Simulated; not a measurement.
Calculated with an electronic-structure code (gas phase, PBE0-D4/def2-TZVP geometries, no zero-point term in ΔE). CCSD(T)/CBS is the MP2 limit (def2-TZVPP, def2-QZVPP) plus CCSD(T) − MP2 in def2-TZVPP, frozen cores. This one scheme is used for every species. Functionals use def2-TZVPP. B3LYP here is the variant with VWN-RPA as its local correlation; programs differ in this. Each species was taken in one conformer, which may not be the lowest.

Consider the substitution at a C–N bond: `C=C=C(F)N[SiH3]` + NH₃ → `C=C=C(N)F` + `N[SiH3]`.

| level | ΔE (kcal/mol) | difference from CCSD(T)/CBS |
| --- | --- | --- |
| PBE-D4 | 1.8 | -0.6 |
| r2SCAN-D4 | 1.5 | -0.9 |
| PBE0-D4 | 1.7 | -0.7 |
| B3LYP-D4 | 2.1 | -0.3 |
| ωB97X-V | 1.6 | -0.8 |
| ωB97M-V | 1.7 | -0.7 |
| B2PLYP | 1.2 | -1.2 |
| PBE0 | 0.6 | -1.8 |
| HF/def2-TZVPP | -0.4 | -2.8 |
| MP2/def2-TZVPP | 2.7 | 0.3 |
| CCSD/def2-TZVPP | 1.8 | -0.6 |
| CCSD(T)/def2-TZVPP | 2.3 | -0.1 |
| HF/def2-QZVPP | -0.3 | -2.7 |
| MP2/def2-QZVPP | 2.8 | 0.4 |
| SCS-MP2/def2-QZVPP | 2.2 | -0.2 |
| MP2/CBS(def2) | 2.8 | 0.4 |
| CCSD(T)/CBS | 2.4 | 0 |

Largest T1 diagnostic among the species: 0.013.

The D4 term adds +1.8 kcal/mol with B3LYP and +1.1 kcal/mol with PBE0; it sums over pairs of atoms, weighted by their polarisabilities, and B3LYP, whose exchange is more repulsive, gets the larger term. In def2-TZVPP, CCSD(T) changes the Hartree–Fock value by +2.7 kcal/mol (the triples alone add +0.5 kcal/mol) and MP2 changes it by +3.1 kcal/mol.

CCSD(T)/CBS has its own doubt, a few kJ/mol and more with outer-core shells, so smaller differences from it don't rank the levels.

Wall-clock times of runs on species here (4 to 12 atoms): PBE0-D4/def2-TZVPP single point (4 runs), 0.46 to 4 s each; r2SCAN-D4/def2-TZVPP single point (4 runs), 1.2 to 6.5 s each; PBE0-D4/def2-TZVP vibrational analysis (3 runs), 7.5 s to 2.5 min each; CCSD(T)/def2-TZVPP single point (4 runs), 1.6 s to 5.9 min each. They ran on 2 to 4 threads of various AMD EPYC and Arm Neoverse processors. The hosts were shared, and the program was a development build.
